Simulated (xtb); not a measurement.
The aim was a calculation of F$_{3}$Sc, charge +1, doublet, geometry from GFN2-xTB (such geometries of metal compounds can be far from the true shape) (the multiplicity is a formal guess) with GFN2-xTB in xtb 6.7.1.

Here is a job for xtb.
```
$ xtb mol.xyz --gfn 2 --chrg 1 --uhf 1 --json

# file mol.xyz
4

Sc   -0.00000000    0.00000000    0.00000000
F    -1.53811347   -0.95326866    0.06508004
F    -0.00030238    0.50228697   -0.20686994
F     1.53912140   -0.72102124    0.62448643
```

It wrote (shortened):

```
   ID    Z sym.   atoms
    1   21 Sc     1
    2    9 F      2-4

           -------------------------------------------------
          |                Calculation Setup                |
           -------------------------------------------------

           -------------------------------------------------
          |                 G F N 2 - x T B                 |
           -------------------------------------------------

          ...................................................
          :                      SETUP                      :
          :.................................................:
          :  # basis functions                  22          :
          :  # atomic orbitals                  21          :
          :  # shells                            9          :
          :  # electrons                        23          :
          :  max. iterations                   250          :
          :  Hamiltonian                  GFN2-xTB          :
          :  restarted?                      false          :
          :  GBSA solvation                  false          :
          :  PC potential                    false          :
          :  electronic temp.          300.0000000     K    :
          :  accuracy                    1.0000000          :
          :  -> integral cutoff          0.2500000E+02      :
          :  -> integral neglect         0.1000000E-07      :
          :  -> SCF convergence          0.1000000E-05 Eh   :
          :  -> wf. convergence          0.1000000E-03 e    :
          :  Broyden damping             0.4000000          :
          :  net charge                          1          :
          :  unpaired electrons                  1          :
          ...................................................

 iter      E             dE          RMSdq      gap      omega  full diag
   1    -14.9277652 -0.149278E+02  0.211E+01    3.89       0.0  T
   2    -14.9641715 -0.364063E-01  0.116E+01    5.73       1.0  T
   3    -14.9660815 -0.191004E-02  0.244E+00    5.94       1.0  T
   4    -14.9660676  0.139629E-04  0.651E-01    5.97       1.0  T
   5    -14.9661004 -0.327777E-04  0.917E-02    5.96       1.0  T
   6    -14.9660418  0.586020E-04  0.104E-01    5.97       1.0  T
   7    -14.9659397  0.102019E-03  0.155E-01    5.97       1.0  T
   8    -14.9661013 -0.161545E-03  0.161E-02    5.97       3.1  T
   9    -14.9661014 -0.760783E-07  0.758E-03    5.97       6.6  T
[...]
        18                         -0.1980413              -5.3890
        19                         -0.1531752              -4.1681
        20                         -0.0973831              -2.6499
        21                          0.0232175               0.6318
      -------------------------------------------------------------
                  HL-Gap            0.2192756 Eh            5.9668 eV
             Fermi-level           -0.7676692 Eh          -20.8893 eV

     #   Z          covCN         q      C6AA      α(0)
     1  21 Sc       1.933     1.381   234.033    32.873
     2   9 F        0.648    -0.013     9.492     3.636
     3   9 F        0.652    -0.356    13.001     4.256
     4   9 F        0.648    -0.013     9.492     3.636

 Mol. C6AA /au·bohr⁶  :        583.534695
 Mol. C8AA /au·bohr⁸  :      44325.098699
 Mol. α(0) /au        :         44.401202

Wiberg/Mayer (AO) data.
largest (>0.10) Wiberg bond orders for each atom

 ---------------------------------------------------------------------------
     #   Z sym  total        # sym  WBO       # sym  WBO       # sym  WBO
 ---------------------------------------------------------------------------
     1  21 Sc   2.741 --     3 F    1.118     4 F    0.811     2 F    0.811
     2   9 F    1.045 --     1 Sc   0.811     4 F    0.214
     3   9 F    1.157 --     1 Sc   1.118
     4   9 F    1.045 --     1 Sc   0.811     2 F    0.214
 ---------------------------------------------------------------------------

Topologies differ in total number of bonds
Writing topology from bond orders to xtbtopo.mol

molecular dipole:
                 x           y           z       tot (Debye)
 q only:        0.000      -0.298       0.123
   full:       -0.000       0.052      -0.021       0.143
molecular quadrupole (traceless):
                xx          xy          yy          xz          yz          zz
 q only:        0.016      -0.024      -0.242      -0.058       0.232       0.226
  q+dip:       -0.443      -0.086      -0.085      -0.208       0.304       0.528
   full:       -3.228      -0.507       0.447      -1.227       1.157       2.781

           -------------------------------------------------
          | TOTAL ENERGY                1.111770652000 Eh   |
          | GRADIENT NORM              62.710608629334 Eh/α |
          | HOMO-LUMO GAP               5.966793468377 eV   |
           -------------------------------------------------

normal termination of xtb
```

Find the mistake and give the fix.

Atom 3 was placed far too close to atom 1. The run ends without an error, but with the wrong result: 1.11177 Eh against -14.79635 Eh for the correct input (15.91 Eh). Signs: gap 5.97 eV in place of 4.43 eV; gradient norm 62.711 Eh/bohr in place of 0.000 Eh/bohr. Mend: move it back to a bonding distance.
```diff
-F    -0.00030238    0.50228697   -0.20686994
+F     -0.00100793     1.67428990    -0.68956647
```
